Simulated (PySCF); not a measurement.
A PySCF script (with the pyscf-properties extension) for the NMR shieldings of `C=C(C)CO[C](=C)[GaH2]`, C₆H₁₁GaO, on a GFN2-xTB geometry:

```python
import basis_set_exchange as bse
import numpy as np
from pyscf import gto, dft
from pyscf.prop import nmr

atoms = """
C     1.159908    1.747580   -0.233726
C     1.392504    0.485865    0.085333
C     2.760769   -0.044938    0.389884
C     0.304250   -0.553073    0.173810
O    -0.956643    0.014596   -0.127481
C    -2.147292   -0.769510   -0.118902
C    -2.183968   -2.059699    0.166252
Ga   -2.651842    1.081316   -0.619008
H     1.957616    2.467565   -0.290622
H     0.165682    2.116991   -0.450814
H     2.790875   -0.467821    1.393307
H     3.502102    0.745227    0.319966
H     3.023313   -0.835923   -0.311488
H     0.517085   -1.367169   -0.534380
H     0.283592   -0.976067    1.188919
H    -3.127922   -2.576729    0.150132
H    -1.319830   -2.656249    0.424605
H    -2.551083    1.524608   -2.108328
H    -2.928919    2.132679    0.495079
"""
names = dict.fromkeys(["C", "O", "Ga", "H"], "pcSseg-1")
basis = {el: gto.basis.parse(bse.get_basis(n, elements=[el], fmt="nwchem")) for el, n in names.items()}
mol = gto.M(atom=atoms, basis=basis, charge=0, verbose=0)
mf = dft.RKS(mol, xc="PBE0")
mf.grids.level = 2
mf.grids.alignment = dft.numint.BLKSIZE   # the property module wants whole blocks of grid points
mf.conv_tol = 1e-9
mf.kernel()

calc = nmr.RKS(mf)   # GIAO
C = mf.mo_coeff
Co = C[:, mf.mo_occ > 0]
resp = mf.gen_response(singlet=True, hermi=2)
def vind(x):   # induced exchange potential for any number of trial vectors
    d = np.einsum("pi,xij,qj->xpq", C, 2 * x.reshape(-1, C.shape[1], Co.shape[1]), Co, optimize=True)
    return np.einsum("xpq,pi,qj->xij", resp(d - d.transpose(0, 2, 1)), C, Co, optimize=True).ravel()
mo1, _ = nmr.rhf.solve_mo1(calc, with_cphf=vind)
sigma = calc.kernel(mo1)
for i, s in enumerate(sigma):   # ppm
    print("%2d %-2s %9.2f" % (i, mol.atom_pure_symbol(i), np.trace(s) / 3))
```

Problem. What does it print?

Solution. 
```
 0 C      71.72
 1 C      40.11
 2 C     164.28
 3 C     117.42
 4 O     227.75
 5 C       5.30
 6 C      91.04
 7 Ga   1489.50
 8 H      26.33
 9 H      26.19
10 H      30.01
11 H      29.69
12 H      30.00
13 H      27.58
14 H      27.57
15 H      26.79
16 H      26.54
17 H      26.37
18 H      26.36
```

These numbers come from an equivalent density-fitted implementation of the same equations, which agrees with the script to about 0.01 ppm for H and up to a few tenths of a ppm for heavy atoms, so last digits may differ.

Relativistic effects, spin–orbit coupling among them, are left out; they matter for Ga and for the light atoms bonded to it.

Size and cost of the density-fitted run: 215 basis functions, 100 s wall time on 1 thread of an Arm Neoverse N1, shared host; peak memory 1.1 GiB.
